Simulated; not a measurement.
A structure relaxed at PBE-D4/def2-SVP, charge 0, singlet:

```xyz
41

Nb   -0.033   -0.241    0.326
O    -1.242   -1.714    0.487
C    -2.383   -2.498    0.294
C    -3.595   -1.660   -0.106
H    -2.177   -3.278   -0.478
H    -2.596   -3.047    1.242
H    -4.494   -2.300   -0.219
H    -3.803   -0.888    0.661
H    -3.415   -1.142   -1.071
O     1.092    1.283   -0.082
C     1.660    1.966   -1.166
C     3.184    1.941   -1.112
H     1.301    1.485   -2.108
H     1.297    3.021   -1.170
H     3.616    2.489   -1.975
H     3.557    2.414   -0.181
H     3.557    0.897   -1.143
O     0.032   -0.503   -1.598
C    -0.370   -1.539   -2.467
C     0.475   -2.797   -2.301
H    -1.448   -1.780   -2.310
H    -0.282   -1.158   -3.511
H     0.167   -3.579   -3.026
H     1.548   -2.572   -2.470
H     0.367   -3.210   -1.277
O     1.316   -1.017    1.432
C     2.488   -0.550    2.070
C     2.192   -0.016    3.466
H     3.208   -1.399    2.125
H     2.954    0.247    1.444
H     3.126    0.316    3.963
H     1.500    0.850    3.416
H     1.721   -0.798    4.095
O    -1.281    0.967    1.149
C    -1.409    2.373    1.182
C    -2.227    2.888    0.004
H    -1.900    2.649    2.143
H    -0.394    2.838    1.176
H    -2.348    3.990    0.061
H    -1.725    2.646   -0.956
H    -3.236    2.428   -0.008
```

(1) Give its formula, name or SMILES.

(2) Summarise the bond lengths by kind (pairs closer than 1.2 times the sum of covalent radii, bridged metal pairs left out).

Answers

(1) Nb(OEt)5 (C10H25NbO5).

(2) 5 × C–C 1.52 to 1.53 Å; 5 × C–O 1.40 to 1.41 Å; 5 × Nb–O 1.91 to 1.94 Å; 25 × C–H 1.11 to 1.12 Å. The metal has 5 neighbours: O 1.91 Å, O 1.94 Å, O 1.94 Å, O 1.91 Å, O 1.92 Å.

In the def2 sets Nb takes a core potential; there is no spin–orbit coupling.

Timing: the PBE-D4/def2-SVP relaxation behind this (41 atoms in its input) took 3.3 min of wall time on one NVIDIA H100 GPU, with 2 threads of AMD EPYC 7R13. The command was `dft run in.yaml --threads 2 --pin off --events-out ev --progress --plain --max-ram 32768MiB --backend cuda --devices 0, --max-vram 18GiB`. The host and GPU were shared with other jobs. The program was a development build.
